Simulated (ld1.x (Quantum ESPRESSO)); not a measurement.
# tungsten: TM semilocal pseudisation with PBEsol, scalar-relativistic reference atom.

W (Z = 74), norm-conserving Troullier–Martins (semilocal form), made with ld1.x (Quantum ESPRESSO) 7.5 (PBEsol, scalar-relativistic). Core [Xe], reference 4f14 5d4 6s1 6p0 (charge +1). Waves: 6s (bound): rc 2.55 bohr; 5d (bound): rc 2.00 bohr; 4f (bound): rc 1.05 bohr; 6p (bound, empty): rc 2.40 bohr. Local part: the p channel. Core correction: Bessel-smoothed model core inside 0.85 bohr.

Question: Tests: 4f14 5d4 6s2 6p0; 4f14 5d4 6s0 6p0; 4f14 5d3 6s0 6p0; 4f14 5d3 6s2 6p1; 4f13 5d5 6s2 6p0; 4f14 5d3 6s2 6p0; 4f14 5d5 6s0 6p0. Which has the largest error in its energy relative to the reference configuration, and how large is it?

Answer: 4f13 5d5 6s2 6p0, with -1151 meV (all-electron minus pseudo) on +23.80 eV.

A Bessel basis up to 400 Ry misses an occupied level by 0.03 Ry, so cutoffs and ghosts were not judged.

The calculation behind this took 3.1 s of wall time on one thread (processor not recorded).
